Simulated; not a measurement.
`COB(C)F` + `COCI` → `CB(F)I` + `COCOC`  (formal exchange of groups at a B–O bond)

Calculated with an electronic-structure code (gas phase, PBE0-D4/def2-TZVP geometries, no zero-point term in ΔE). CCSD(T)/CBS adds triple-zeta CCSD(T) − MP2 to the extrapolated MP2 energy (def2 sets, frozen cores). DFT in def2-TZVPP. Elements past krypton have def2 core potentials. For I outer-core shells are correlated without core-valence functions, which leaves a few kJ/mol of doubt a bond. One conformer a species, not always the lowest.

`COB(C)F`:

```xyz
11

C     1.596    0.201   -0.304
O     0.653    1.032    0.331
B    -0.644    0.704    0.499
C    -1.327   -0.629    0.031
F    -1.371    1.632    1.126
H     1.993    0.717   -1.181
H     2.418    0.006    0.387
H     1.164   -0.752   -0.620
H    -1.230   -0.772   -1.049
H    -2.388   -0.637    0.279
H    -0.863   -1.501    0.501
```

`COCI`:

```xyz
9

C     0.228   -0.573   -1.045
O    -0.824   -0.161   -0.201
C    -0.452    0.658    0.811
I     0.683   -0.358    2.413
H     0.765    0.292   -1.451
H    -0.221   -1.140   -1.858
H     0.932   -1.208   -0.496
H    -1.336    1.029    1.320
H     0.224    1.460    0.507
```

`CB(F)I`:

Z-matrix (Å, degrees):
```
C
B 1 1.551
H 1 1.093 2 110.7
H 1 1.095 2 109.7 3 116.5
H 1 1.092 2 112.1 3 -122.5
F 2 1.315 1 122.4 3 126.6
I 2 2.149 1 121.6 3 -53.9
```

`COCOC`:

Z-matrix (Å, degrees):
```
C
O 1 1.409
H 1 1.095 2 111.8
H 1 1.090 2 107.2 3 -119.7
H 1 1.098 2 110.9 3 121.3
C 2 1.392 1 113.2 3 -62.7
O 6 1.392 2 113.9 1 67.4
H 6 1.098 2 105.4 1 -170.8
H 6 1.098 2 110.9 1 -51.3
C 7 1.409 6 113.2 2 67.4
H 10 1.095 7 111.7 6 -62.7
H 10 1.090 7 107.2 6 177.6
H 10 1.098 7 110.9 6 58.6
```

```tsv
level	ΔE (kcal/mol)
BHLYP-D4	19.9
CAM-B3LYP-D4	19.8
HF/def2-TZVPP	18.0
HF/def2-QZVPP	18.2
```

Problem. What does CCSD(T)/CBS give? (An estimate is asked.)

Solution. The calculation gave: +19.7 kcal/mol. The listed levels differ from it by 0.2, 0.1, -1.7, -1.5 kcal/mol.

Largest T1 diagnostic among the species: 0.012.

From PBE to PBE0 (25 % exact exchange), in def2-TZVPP and without D4, ΔE moves by −0.8 kcal/mol. Leaving LDA and LC-ωPBE aside and taking each functional with its dispersion term where it has one, the values, not all of them listed here, spread over 4.1 kcal/mol, from ωB97X-V to BLYP-D4. At CCSD(T), def2-SVP lies −2.7 kcal/mol from the extrapolated value and def2-TZVPP −1.0 kcal/mol.

CCSD(T)/CBS has its own doubt, a few kJ/mol and more with outer-core shells, so smaller differences from it don't rank the levels.

Wall times of runs on species here (7 to 13 atoms): BLYP-D4/def2-TZVPP single point (4 runs), 1.5 to 1.9 s each on 2 to 4 threads; LC-wPBE/def2-TZVPP single point (2 runs), 2.1 to 2.8 s each on 2 to 4 threads; B3LYP-D4/def2-TZVPP single point (4 runs), 3.5 to 4.1 s each on 2 to 4 threads; wB97X-V/def2-TZVPP single point (4 runs), 6 to 7.5 s each on 2 to 4 threads; PBE0-D4/def2-TZVP relaxation (4 runs), 16 s to 2.2 min each on 2 to 4 threads; CCSD(T)/def2-TZVPP single point (4 runs), 6 s to 3.1 min each on 2 to 4 threads, plus one NVIDIA H100 GPU for one of the runs. They ran on Arm Neoverse V1 or Arm Neoverse V2 (where recorded). Some hosts and some GPUs were shared, and the program was a development build.
